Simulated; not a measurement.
Species: Fr XXV. Configuration: [Xe] 4f7 6s2 (not the ground configuration).

Calculated with a radial shooting solver on a logarithmic mesh with Libxc functionals: Dirac Kohn-Sham, PBE, spin-unpolarised, spherical densities, finite nucleus; open shells fill j = l - 1/2 first; Fermi nuclear charge, rms radius 5.6951 fm.

Energy parts (eV):
total: -653526.96
kinetic: 780214.84
electron-nucleus: -1621862.82
Hartree: 198984.52
exchange-correlation: -10863.51

Orbitals (lengths in bohr, moments of r in powers of bohr; <r^-3> diverges for s and p1/2; r(max) is where P^2 peaks):
orbital,occ.,eigenvalue (eV),<r^-3>,<r>,r(max),<r^2>,small-component weight
1s1/2,2,-101876.1,-,0.01481,0.008954,0.0003058,1.12e-01
2s1/2,2,-19267.63,-,0.06150,0.05278,0.004548,2.61e-02
2p1/2,2,-18583.58,-,0.05013,0.03817,0.003167,2.62e-02
2p3/2,4,-15677.09,28850,0.05969,0.04647,0.004340,2.26e-02
3s1/2,2,-5350.297,-,0.1596,0.1486,0.02931,8.90e-03
3p1/2,2,-5038.834,-,0.1504,0.1380,0.02646,8.85e-03
3p3/2,4,-4376.795,7020,0.1675,0.1545,0.03259,7.81e-03
3d3/2,4,-3870.876,1239,0.1450,0.1194,0.02465,7.69e-03
3d5/2,6,-3733.002,983.4,0.1501,0.1239,0.02629,7.42e-03
4s1/2,2,-1837.377,-,0.3414,0.3279,0.1315,3.34e-03
4p1/2,2,-1698.943,-,0.3395,0.3238,0.1310,3.25e-03
4p3/2,4,-1518.141,1951,0.3708,0.3544,0.1559,2.88e-03
4d3/2,4,-1294.593,327.0,0.3653,0.3412,0.1533,2.70e-03
4d5/2,6,-1259.452,254.8,0.3744,0.3499,0.1608,2.61e-03
4f5/2,6,-973.7223,64.05,0.3549,0.2948,0.1453,2.31e-03
4f7/2,1,-964.2406,60.66,0.3590,0.2983,0.1486,2.27e-03
5s1/2,2,-816.1716,-,0.6583,0.6481,0.4829,1.32e-03
5p1/2,2,-757.3083,-,0.6729,0.6603,0.5064,1.26e-03
5p3/2,4,-701.3162,616.7,0.7222,0.7120,0.5825,1.14e-03
6s1/2,2,-458.0285,-,1.117,1.144,1.384,6.52e-04

The highest occupied level is 6s1/2 at -458.03 eV. The density falls to 0.001 e/bohr^3 at r = 2.06 bohr.

Run time: the calculation behind this took 0.13 s on one thread of Arm Neoverse V2. The host was shared, so the time is rough.
